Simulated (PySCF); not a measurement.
C₃H₉NSi.
Numbering: `[CH2:1]=[CH:2][CH2:3][NH:4][SiH3:5]` (hydrogens: H6, H7 on C1; H8 on C2; H9, H10 on C3; H11 on N4; H12, H13, H14 on Si5)

The same species was optimised twice, with GFN2-xTB and with PBE0-D3(BJ)/def2-SVP (PySCF), and the same property calculations (PySCF, gas phase) were run on both structures.

```json
{"coordinate": "Si5–H13 (Å)", "GFN2-xTB": "1.460", "PBE0-D3(BJ)/def2-SVP": "1.494", "change": "+0.034"}
{"coordinate": "Si5–H14 (Å)", "GFN2-xTB": "1.464", "PBE0-D3(BJ)/def2-SVP": "1.496", "change": "+0.032"}
{"coordinate": "Si5–H12 (Å)", "GFN2-xTB": "1.473", "PBE0-D3(BJ)/def2-SVP": "1.503", "change": "+0.030"}
{"coordinate": "C1–H6 (Å)", "GFN2-xTB": "1.078", "PBE0-D3(BJ)/def2-SVP": "1.095", "change": "+0.017"}
{"coordinate": "C1–H7 (Å)", "GFN2-xTB": "1.077", "PBE0-D3(BJ)/def2-SVP": "1.093", "change": "+0.016"}
{"coordinate": "C2–H8 (Å)", "GFN2-xTB": "1.082", "PBE0-D3(BJ)/def2-SVP": "1.097", "change": "+0.015"}
{"coordinate": "N4–Si5 (Å)", "GFN2-xTB": "1.715", "PBE0-D3(BJ)/def2-SVP": "1.730", "change": "+0.015"}
{"coordinate": "C1=C2 (Å)", "GFN2-xTB": "1.319", "PBE0-D3(BJ)/def2-SVP": "1.333", "change": "+0.014"}
{"coordinate": "C3–H9 (Å)", "GFN2-xTB": "1.095", "PBE0-D3(BJ)/def2-SVP": "1.106", "change": "+0.011"}
{"coordinate": "C3–H10 (Å)", "GFN2-xTB": "1.100", "PBE0-D3(BJ)/def2-SVP": "1.109", "change": "+0.009"}
{"coordinate": "N4–H11 (Å)", "GFN2-xTB": "1.009", "PBE0-D3(BJ)/def2-SVP": "1.014", "change": "+0.005"}
{"coordinate": "C3–N4 (Å)", "GFN2-xTB": "1.447", "PBE0-D3(BJ)/def2-SVP": "1.446", "change": "-0.001"}
{"coordinate": "C2–C3 (Å)", "GFN2-xTB": "1.498", "PBE0-D3(BJ)/def2-SVP": "1.499", "change": "+0.001"}
{"coordinate": "N4–Si5–H13 (°)", "GFN2-xTB": "104.1", "PBE0-D3(BJ)/def2-SVP": "107.6", "change": "+3.5"}
{"coordinate": "H13–Si5–H14 (°)", "GFN2-xTB": "113.6", "PBE0-D3(BJ)/def2-SVP": "110.8", "change": "-2.8"}
{"coordinate": "N4–Si5–H14 (°)", "GFN2-xTB": "105.9", "PBE0-D3(BJ)/def2-SVP": "108.3", "change": "+2.4"}
{"coordinate": "H12–Si5–H13 (°)", "GFN2-xTB": "110.0", "PBE0-D3(BJ)/def2-SVP": "107.5", "change": "-2.5"}
{"coordinate": "C3–N4–H11 (°)", "GFN2-xTB": "111.4", "PBE0-D3(BJ)/def2-SVP": "113.3", "change": "+1.9"}
{"coordinate": "H9–C3–H10 (°)", "GFN2-xTB": "107.8", "PBE0-D3(BJ)/def2-SVP": "105.9", "change": "-1.9"}
{"coordinate": "N4–C3–H10 (°)", "GFN2-xTB": "111.9", "PBE0-D3(BJ)/def2-SVP": "113.2", "change": "+1.3"}
{"coordinate": "H12–Si5–H14 (°)", "GFN2-xTB": "108.0", "PBE0-D3(BJ)/def2-SVP": "106.7", "change": "-1.3"}
{"coordinate": "C1–C2–C3–N4 (°)", "GFN2-xTB": "-127", "PBE0-D3(BJ)/def2-SVP": "-125", "change": "+2"}
{"coordinate": "C2–C3–N4–Si5 (°)", "GFN2-xTB": "-150", "PBE0-D3(BJ)/def2-SVP": "-145", "change": "+5"}
```

Rotational constants: A = 20021, B = 1461, C = 1445 MHz (GFN2-xTB) against A = 19437, B = 1440, C = 1427 MHz (PBE0-D3(BJ)/def2-SVP). Point groups within 0.08 Å: C1 and C1.

On the GFN2-xTB structure: HOMO (eV) -6.79 [PBE0/pcSseg-1]; LUMO (eV) 0.12 [PBE0/pcSseg-1]; dipole (D) 0.78 [PBE0/pcSseg-1]; GIAO shielding of C1 (ppm) 66.5 [PBE0/pcSseg-1]; GIAO shielding of C2 (ppm) 36.4 [PBE0/pcSseg-1]; GIAO shielding of C3 (ppm) 133.3 [PBE0/pcSseg-1]; GIAO shielding of N4 (ppm) 243.2 [PBE0/pcSseg-1]; GIAO shielding of Si5 (ppm) 405.6 [PBE0/pcSseg-1].

Task: What do these properties become on the PBE0-D3(BJ)/def2-SVP structure?

Result: 
| property | level | on GFN2-xTB | on PBE0-D3(BJ)/def2-SVP | change |
| --- | --- | --- | --- | --- |
| HOMO (eV) | PBE0/pcSseg-1 | -6.79 | -6.81 | -0.02 |
| LUMO (eV) | PBE0/pcSseg-1 | 0.12 | 0.02 | -0.10 |
| dipole (D) | PBE0/pcSseg-1 | 0.78 | 0.91 | +0.13 |
| energy, GFN2-xTB geometry as zero (kcal/mol) | PBE0/pcSseg-1 | 0.0 | -1.2 | -1.2 |
| GIAO shielding of C1 (ppm) | PBE0/pcSseg-1 | 66.5 | 62.5 | -4.0 |
| GIAO shielding of C2 (ppm) | PBE0/pcSseg-1 | 36.4 | 34.2 | -2.2 |
| GIAO shielding of C3 (ppm) | PBE0/pcSseg-1 | 133.3 | 132.3 | -1.0 |
| GIAO shielding of N4 (ppm) | PBE0/pcSseg-1 | 243.2 | 243.8 | +0.6 |
| GIAO shielding of Si5 (ppm) | PBE0/pcSseg-1 | 405.6 | 404.8 | -0.8 |

The heavy atoms differ by 0.034 Å rms after alignment. Among all bonds Si5–H13 changes most (+0.034 Å). Changes are differences of the printed values. Neither structure is proved a minimum here.

The values belong to the conformer `[CH2:1]=[CH:2][CH2:3][NH:4][SiH3:5]`: C1–C2–C3–N4 -125°, C2–C3–N4–Si5 -145°.

Wall times with 14 atoms in the input: PBE0/pcSseg-1 NMR shielding (2 runs), 7.7 to 12 s each; PBE0-D3(BJ)/def2-SVP geometry optimisation, 40 s. They ran on one thread of Arm Neoverse V2 (where recorded). This isn't a like-for-like benchmark. Some hosts were shared with other jobs, which can slow a run.
